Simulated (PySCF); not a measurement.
Species: 3-phenylpropionitrile, C₉H₉N.
Cartesian coordinates in Å at the GFN2-xTB level; atoms count from 1:
```
atom  x, y, z in Å
N1    -2.7728    1.7975    0.4605
C2    -2.5523    0.6935    0.2625
C3    -2.2763   -0.6944   -0.0059
C4    -1.2002   -0.8461   -1.0987
C5     0.1134   -0.2843   -0.6302
C6     0.4297    1.0500   -0.8497
C7     1.6192    1.5752   -0.3772
C8     2.5049    0.7721    0.3208
C9     2.1985   -0.5597    0.5413
C10    1.0078   -1.0833    0.0703
H11   -1.9368   -1.1635    0.9222
H12   -3.2073   -1.1745   -0.3220
H13   -1.5303   -0.3272   -2.0010
H14   -1.0933   -1.9081   -1.3295
H15   -0.2613    1.6813   -1.3896
H16    1.8542    2.6144   -0.5537
H17    3.4321    1.1831    0.6919
H18    2.8881   -1.1920    1.0815
H19    0.7729   -2.1248    0.2444
```

Level of theory: PBE0/pcSseg-1 in PySCF (dipole) on a GFN2-xTB geometry, gas phase.

Take the most abundant isotopes and a rigid rotor. The values belong to one conformer with, in the numbering `[N:1]#[C:2][CH2:3][CH2:4][c:5]1[cH:6][cH:7][cH:8][cH:9][cH:10]1`, C2–C3–C4–C5 64°, C3–C4–C5–C6 -90°.

What are A, B and C (MHz)?

Ia = 197.04, Ib = 531.12, Ic = 636.99 u·Å²; 505379 MHz·u·Å²/I gives A = 2565, B = 951.5, C = 793.4 MHz.

What kind of rotor is it?

An asymmetric top: κ = (2 × 951.5 − 2565 − 793.4)/(2565 − 793.4) = -0.82.

What does the inertial defect say?

Not planar: Δ = Ic − Ia − Ib = -91.17 u·Å². For a rigid frame Δ = −2 Σ m c², so Σ m c² = 45.58 u·Å² lies off the ab plane: 10.41 from hydrogen and 35.18 from heavier atoms. The atom farthest from that plane is 1.78 Å away.

Give the other two planar moments, Paa and Pbb, and the rms extents of the mass along the axes.

Paa = Σ m a² = (Ib + Ic − Ia)/2 = 485.54 and Pbb = Σ m b² = (Ia + Ic − Ib)/2 = 151.45 u·Å². With the mass M = 131.07 u, the rms extents √(P/M) along a, b and c are 1.92, 1.07, 0.59 Å.

Which types of transition are allowed, and where do some lines up to J = 3 fall?

The dipole components are |μa| = 1.11 D, |μb| = 3.48 D, |μc| = 0.50 D. The squared components, which scale the intensities, stand as 0.10 : 1.00 : 0.02 (a : b : c). Some lines, for components of 0.1 D or more:

```tsv
type	branch	J(Ka,Kc)	MHz	lower level (cm⁻¹)
a	Q	2(1,1) ← 2(1,2)	474	0.223
a	Q	3(1,2) ← 3(1,3)	948	0.390
c	Q	2(1,2) ← 2(0,2)	1466	0.174
c	Q	1(1,1) ← 1(0,1)	1613	0.058
a	R	1(0,1) ← 0(0,0)	1745	0.000
b	Q	3(1,2) ← 3(0,3)	2215	0.347
c	Q	2(2,1) ← 2(1,1)	4840	0.239
a	R	3(0,3) ← 2(0,2)	5191	0.174
a	R	3(1,2) ← 2(1,1)	5465	0.239
b	R	3(1,3) ← 2(0,2)	6457	0.174
c	R	3(1,2) ← 2(0,2)	7406	0.174
c	Q	3(3,1) ← 3(2,1)	8414	0.577
b	Q	3(3,0) ← 3(2,1)	8414	0.577
b	Q	3(3,1) ← 3(2,2)	8469	0.575
c	R	2(2,0) ← 1(1,0)	8499	0.117
b	R	2(2,0) ← 1(1,1)	8657	0.112
c	R	3(2,2) ← 2(1,2)	10549	0.223
b	R	3(2,1) ← 2(1,2)	10604	0.223
c	R	3(3,0) ← 2(2,0)	13693	0.401
```

Estimate the classical rotational partition function at 25 K, 100 K and 298.15 K.

Point group C1, symmetry number σ = 1; q = (√π/σ)·√((kT/h)³/(ABC)), k/h = 20836.6 MHz/K: 15100 at 25 K, 121000 at 100 K, 624000 at 298.15 K.

No GFN2-xTB frequencies stand behind this structure, so it isn't proved a minimum. No vibrational averaging or centrifugal distortion is included, and the geometry carries the error of its method. Quadrupole hyperfine structure (14N) is left out.

On one thread of an Arm Neoverse V1 (shared host), this took 38 s. This is the PBE0/pcSseg-1 job that gave the dipole, with the shieldings it also computed.
